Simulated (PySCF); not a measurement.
An unknown gives this computed stick spectrum. Method: TDDFT wB97X-D/def2-SVPD, vertical, gas phase, core orbitals frozen in the response (PySCF 2.14.0, density-fitted response routines). Geometries: GFN2-xTB, one conformer each.

| state | E (eV) | f |
| --- | --- | --- |
| S1 | 4.28 | 0.0001 |
| S2 | 6.39 | 0.033 |
| S3 | 7.05 | 0.0010 |
| S4 | 7.54 | 0.0033 |
| S5 | 7.58 | 0.020 |
| S6 | 7.79 | 0.0031 |
| S7 | 7.93 | 0.140 |
| S8 | 8.11 | 0.0091 |

Question: Which candidate is it? All have the formula C7H8O.
A. `C(#CC=C)C(OC)=C`
B. `CC#C/C=C(/C)C=O`
C. `C#CC(=O)[C@H](C)C=C`
D. `O=C[C@]12C[C@@H]3[C@H](C1)[C@@H]32`

Answer: D. Its S1 lies at 4.28 eV; the nearest of the others has S1 at 3.97 eV. S1 is HOMO→LUMO (93%). S1 has the pattern of n→π* at C=O. At the same level the other candidates give, for their lowest levels:
- `C=CC#CC(=C)OC`: 4.87 eV (f 0.473); 5.11 eV (f 0.000); 5.83 eV (f 0.001); 6.22 eV (f 0.132); 6.53 eV (f 0.015); T1 3.02 eV; HOMO -8.14, LUMO 0.37 eV
- `C#CC(=O)[C@H](C)C=C`: 3.97 eV (f 0.005); 5.08 eV (f 0.001); 5.71 eV (f 0.054); 6.10 eV (f 0.086); 7.08 eV (f 0.004); T1 3.45 eV; HOMO -9.40, LUMO -0.14 eV
- `CC#C/C=C(/C)C=O`: 3.52 eV (f 0.000); 4.59 eV (f 0.390); 4.80 eV (f 0.000); 6.33 eV (f 0.000); 6.74 eV (f 0.061); T1 2.82 eV; HOMO -8.75, LUMO -0.41 eV

Shape of the structure used: `[O:1]=[CH:2][C@:3]12[CH2:4][C@@H:5]3[C@H:6]([CH2:7]1)[C@H:8]23`: O1–C2–C3–C4 -116°.
Triplets come from the Tamm–Dancoff approximation.

Time and hardware: 4 timed runs behind this (TDDFT wB97X-D/def2-SVPD; inputs of 16 atoms) needed 55 s to 3.4 min of wall time each, on one thread of Arm Neoverse N1 or Intel Xeon at 2.5 GHz (where recorded). Some hosts were shared, so the times are rough.
